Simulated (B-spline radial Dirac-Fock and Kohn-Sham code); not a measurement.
**Total and shell-resolved photoionisation of Th**

System: neutral thorium, [Rn] 6d2 7s2.

The run's input, task.json:

```json
{"items": [{
  "Z": 90,
  "q": 0,
  "cfg": [[1, 0, 2], [2, 0, 2], [2, 1, 6], [3, 0, 2], [3, 1, 6], [3, 2, 10], [4, 0, 2], [4, 1, 6], [4, 2, 10], [4, 3, 14], [5, 0, 2], [5, 1, 6], [5, 2, 10], [6, 0, 2], [6, 1, 6], [6, 2, 2], [7, 0, 2]],
  "A": 232,
  "rrms": 5.7848,
  "do": ["binding", "quiet", "photo", "scan"],
  "hv": [21.22, 40.81, 60, 80, 100, 150, 200, 300, 400, 600, 800, 1000, 1253.6, 1486.9, 2000, 2984.4, 4000, 5414.7, 6000, 8047.8, 9251.7, 12000, 15000, 17479.3, 22162.9, 30000, 40000, 59318.2, 80000, 100000, 150000, 200000]
}]}
```

Launch: `python xray_run.py task.json out`

These are calculated numbers from a radial finite-basis atomic code; the model is Dirac-Hartree-Slater photoionisation with all multipoles and Dirac-Fock thresholds.

Computed thresholds (eV): K 109650.9, L1 20486.3, L2 19701.3, L3 16308.7, M1 5200.1, M2 4846.3, M3 4062.3, M4 3501.6, M5 3343.0, N1 1344.9, N2 1186.1, N3 982.3, N4 727.5, N5 689.9, N6 353.4, N7 344.2, O1 307.0, O2 244.3, O3 198.1, O4 103.0, O5 96.13, P1 53.65, P2 33.56, P3 25.46, P4 5.38, P5 5.05, Q1 5.41.

| photon energy (eV) | total (b) | K (%) | L (%) | M (%) | N (%) | O (%) | P (%) | Q (%) | tabulated (b) |
| --- | --- | --- | --- | --- | --- | --- | --- | --- | --- |
| 21.22 | 8.057e+06 | – | – | – | – | – | 97.8 | 2.2 | – |
| 40.81 | 8.286e+06 | – | – | – | – | – | 99.5 | 0.5 | – |
| 60 | 2.744e+06 | – | – | – | – | – | 99.2 | 0.8 | – |
| 80 | 1.150e+06 | – | – | – | – | – | 98.9 | 1.1 | – |
| 100 | 3.774e+06 | – | – | – | – | 83.1 | 16.7 | 0.3 | – |
| 150 | 2.137e+06 | – | – | – | – | 87.8 | 11.8 | 0.4 | – |
| 200 | 971600 | – | – | – | – | 83.5 | 15.9 | 0.5 | – |
| 300 | 612300 | – | – | – | – | 85.2 | 14.3 | 0.5 | – |
| 400 | 1.755e+06 | – | – | – | 69.3 | 27.1 | 3.5 | 0.1 | – |
| 600 | 4.259e+06 | – | – | – | 90.6 | 8.5 | 0.9 | 0.0 | – |
| 800 | 3.427e+06 | – | – | – | 91.3 | 8.0 | 0.7 | 0.0 | – |
| 1000 | 2.548e+06 | – | – | – | 91.1 | 8.2 | 0.7 | 0.0 | – |
| 1253.6 | 1.703e+06 | – | – | – | 90.1 | 9.0 | 0.8 | 0.0 | 1.694e+06 |
| 1486.9 | 1.244e+06 | – | – | – | 89.5 | 9.6 | 0.8 | 0.0 | 1.234e+06 |
| 2000 | 673600 | – | – | – | 88.1 | 10.9 | 1.0 | 0.0 | 666300 |
| 2984.4 | 278200 | – | – | – | 86.1 | 12.7 | 1.2 | 0.0 | 275600 |
| 4000 | 478400 | – | – | 70.3 | 25.2 | 4.1 | 0.4 | 0.0 | 479000 |
| 5414.7 | 292400 | – | – | 76.4 | 19.7 | 3.5 | 0.4 | 0.0 | 290500 |
| 6000 | 227600 | – | – | 76.4 | 19.6 | 3.6 | 0.4 | 0.0 | 226100 |
| 8047.8 | 109800 | – | – | 76.0 | 19.6 | 3.8 | 0.5 | 0.0 | 109000 |
| 9251.7 | 77280 | – | – | 75.9 | 19.6 | 3.9 | 0.5 | 0.0 | 76670 |
| 12000 | 39770 | – | – | 75.8 | 19.6 | 4.1 | 0.5 | 0.0 | 39440 |
| 15000 | 22310 | – | – | 75.6 | 19.6 | 4.2 | 0.6 | 0.0 | 22240 |
| 17479.3 | 35820 | – | 58.1 | 31.6 | 8.2 | 1.8 | 0.3 | 0.0 | 35760 |
| 22162.9 | 31190 | – | 74.1 | 19.5 | 5.1 | 1.1 | 0.2 | 0.0 | 31190 |
| 30000 | 14330 | – | 74.8 | 18.9 | 5.0 | 1.1 | 0.2 | 0.0 | 14370 |
| 40000 | 6740 | – | 75.1 | 18.6 | 4.9 | 1.1 | 0.2 | 0.0 | 6752 |
| 59318.2 | 2356 | – | 75.4 | 18.4 | 4.9 | 1.1 | 0.2 | 0.0 | 2359 |
| 80000 | 1051 | – | 75.5 | 18.3 | 4.8 | 1.1 | 0.2 | 0.0 | 1052 |
| 100000 | 573.5 | – | 75.5 | 18.3 | 4.8 | 1.2 | 0.2 | 0.0 | 574.3 |
| 150000 | 861.5 | 77.9 | 16.7 | 4.0 | 1.1 | 0.3 | 0.0 | 0.0 | 870.1 |
| 200000 | 409.8 | 78.5 | 16.2 | 3.9 | 1.0 | 0.3 | 0.0 | 0.0 | 413.8 |

Tabulated values: Elam, Ravel and Sieber (2002) photoabsorption table (xraylib 4.2).

Question: With what power of the photon energy does the total fall between 150000 and 200000 eV?

Answer: As E^-2.58. The non-relativistic Born limit for an s electron far above threshold is E^-3.5; near threshold and at relativistic energies the fall is slower.
